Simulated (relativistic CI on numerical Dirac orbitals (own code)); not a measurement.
Electric-dipole lines of Ra LXV

Computed by Dirac-Coulomb-Breit CI, separate exchange-only KLI orbitals for each configuration, model QED, unscaled Slater integrals (own radial code, finite nucleus).

CI space (outside the closed core [Ne]): 3s2 3p6 3d6, 3s2 3p5 3d7, 3s2 3p4 3d8, 3s 3p6 3d7, 3p6 3d8, 3s 3p5 3d8, 3s2 3p6 3d5 4s, 3s2 3p6 3d5 4p, 3s2 3p4 3d7 4s, 3s2 3p6 3d5 4d, 3s2 3p5 3d6 4s, 3s2 3p6 3d5 4f, 3s2 3p6 3d4 4s2, 3s 3p6 3d6 4s, 3p6 3d7 4s, 3s2 3p6 3d5 5s. Levels of other configurations are missing.

```
λ vac (Å)                   Lower                    Upper   A (s⁻¹)        gf  Branching (%)
   10.084   3s2 3p6 3d6 1I_6 [21]  3s2 3p5 3d7 3G°_5 [166]  1.61e+13  2.70e+00           60.9
   10.187   3s2 3p6 3d6 1G_4 [31]  3s2 3p5 3d7 1G°_4 [189]  1.59e+13  2.23e+00           79.6
   10.205    3s2 3p6 3d6 3H_6 [7]  3s2 3p5 3d7 3G°_5 [132]  1.55e+13  2.66e+00           64.6
   10.208    3s2 3p6 3d6 3G_5 [8]  3s2 3p5 3d7 3G°_5 [132]  6.46e+12  1.11e+00           26.9
   10.236    3s2 3p6 3d6 5D_3 [4]  3s2 3p5 3d7 3F°_4 [127]  5.69e+12  8.04e-01           26.9
   10.239    3s2 3p6 3d6 5D_4 [5]  3s2 3p5 3d7 3F°_4 [127]  7.03e+12  9.95e-01           33.2
   10.243   3s2 3p6 3d6 1G_4 [12]  3s2 3p5 3d7 3F°_3 [142]  1.45e+13  1.60e+00           62.4
   10.322    3s2 3p6 3d6 3G_5 [8]  3s2 3p5 3d7 3F°_4 [127]  6.12e+12  8.79e-01           28.9
   10.377   3s2 3p6 3d6 1I_6 [21]  3s2 3p5 3d7 3I°_6 [157]  8.07e+12  1.69e+00           80.6
   11.368  3s2 3p5 3d7 5G°_6 [34]    3s 3p6 3d7 5F_5 [178]  1.34e+13  2.86e+00           62.8
   19.459    3s2 3p6 3d6 5D_4 [5]   3s2 3p5 3d7 3F°_3 [69]  2.10e+12  8.36e-01           56.8
   19.572    3s2 3p6 3d6 3F_4 [1]   3s2 3p5 3d7 3D°_3 [43]  3.91e+12  1.57e+00           91.0
   19.608    3s2 3p6 3d6 3G_5 [8]   3s2 3p5 3d7 3F°_4 [71]  3.45e+12  1.79e+00           81.1
   19.645    3s2 3p6 3d6 3H_6 [7]   3s2 3p5 3d7 3G°_5 [70]  3.35e+12  2.13e+00           79.8
   20.009   3s2 3p6 3d6 1I_6 [21]   3s2 3p5 3d7 1H°_5 [95]  3.14e+12  2.07e+00           84.5
   20.077    3s2 3p6 3d6 3F_4 [1]   3s2 3p5 3d7 3F°_4 [41]  3.13e+12  1.70e+00           98.0
   20.493    3s2 3p6 3d6 5D_3 [4]   3s2 3p5 3d7 5D°_3 [58]  1.99e+12  8.78e-01           89.9
   20.594    3s2 3p6 3d6 3H_6 [7]   3s2 3p5 3d7 3H°_6 [62]  1.96e+12  1.62e+00           95.7
   20.647    3s2 3p6 3d6 5D_4 [5]   3s2 3p5 3d7 3F°_4 [56]  1.31e+12  7.51e-01           79.2
   20.687    3s2 3p6 3d6 3P_2 [2]   3s2 3p5 3d7 3P°_2 [40]  1.75e+12  5.62e-01           96.9
```

Terms are leading LS components. Brackets give the number of a level in order of energy, since labels repeat. The list gives strong lines, with weight on those to low levels, without lines whose two gauges differ by over a factor of 2.5, among the lowest 200 of 2582 levels, so that lines to higher ones, which can be the strongest, are missing. Levels whose partners in the same complex of configurations lie outside the list can be far off, and so can their lines. Rates are taken at the computed energies, electric ones in the length gauge.

At this charge energies of transitions that change n are usually good to better than 1 %, and those within a shell (Δn = 0) to a few per cent.

LS names give the leading component of a level, which can be under half, so a name can repeat, a term be missing and a line seem to break the LS rules.

The calculation behind this took 2.3 s on one thread (processor not recorded).
